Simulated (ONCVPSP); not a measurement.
PW91 ONCV dataset for thorium (Th), fully relativistic all-electron reference.

* Element: Th (Z = 90)
* Generator: ONCVPSP 4.0.1
* Type: optimised norm-conserving Vanderbilt (ONCV)
* Functional: PW91
* Relativity: fully relativistic
* Frozen core: [Xe] 4f14 5d10
* Valence charge: 12
* Reference configuration: 6s2 6p6 6d2 7s2
* Partial waves: 6s+7s: rc 2.35 bohr, ncon 5, nbas 9, qcut 4.5 1/bohr, 3 projectors, debl 1 Ha; 6p: rc 3.00 bohr, ncon 4, nbas 7, qcut 5.2 1/bohr, 3 projectors, debl 1.6 Ha; 6d: rc 3.05 bohr, ncon 4, nbas 7, qcut 3.6 1/bohr, 2 projectors, debl 2.1 Ha; f scattering state at 0.17 Ha: rc 3.30 bohr, ncon 3, nbas 7, qcut 3.5 1/bohr, 2 projectors, debl 1 Ha
* Local potential: polynomial inside 1.65 bohr (lpopt 5, dvloc0 0 Ha)
* Core correction: Teter function, fcfact 2.25, rcfact 1.15

Open shells are filled in proportion to 2j + 1.

In the f channel the program set the typed energies aside and used -0.126, 0.874 Ha (j = l + 1/2; the other j can differ).

Poles of the logarithmic derivatives, all-electron (AE) and pseudo (PS). s: poles at -1.4, 3.6 (AE) and -1.4, 3.2, 3.6 (PS) Ha. p3/2: poles at -0.6, 2.3 (AE) and -0.6, 2.3 (PS) Ha. p1/2: poles at -1.0, 1.8 (AE) and -1.0, 1.8 (PS) Ha. d5/2: poles at 0.4, 3.3 (AE) and 0.4, 3.2, 4.7 (PS) Ha. d3/2: poles at 0.3, 3.2 (AE) and 0.3, 3.2, 4.9 (PS) Ha. f7/2: poles at -0.1, 1.6, 4.2 (AE) and -0.1, 1.5, 3.1 (PS) Ha. f5/2: poles at -0.1, 1.5, 4.2 (AE) and -0.1, 1.5, 3.2 (PS) Ha. Test radii: s 2.38, p3/2 3.05, p1/2 3.05, d5/2 3.10, d3/2 3.10, f7/2 3.35, f5/2 3.35 bohr.

* Cutoffs needed: 9.3 Ha and 32 Ha (the cutoffs (Ha) at which the residual kinetic energy of the hardest occupied pseudo-wave falls to 1 and 0.1 mHa per electron) The cutoffs count occupied waves only; projector 2 of the f channel, the hardest unoccupied one, needs 29 Ha at the loose tolerance.
* Ghost test: no bound ghost flagged; GHOST(+) flagged for s at 87.1 eV, p3/2 at 140.2 eV, p1/2 at 160.4 eV
* Largest excitation error: +4.8 meV (all-electron minus pseudo) for 6s2 6p6 6d1 7s0, out of 4 test configurations
* rms error of d²Exc/dni dnj: 6.05 mHa without and 4.55 mHa with the model core

Timing: the ONCVPSP run behind this took 10 s of wall time on one thread (processor not recorded).
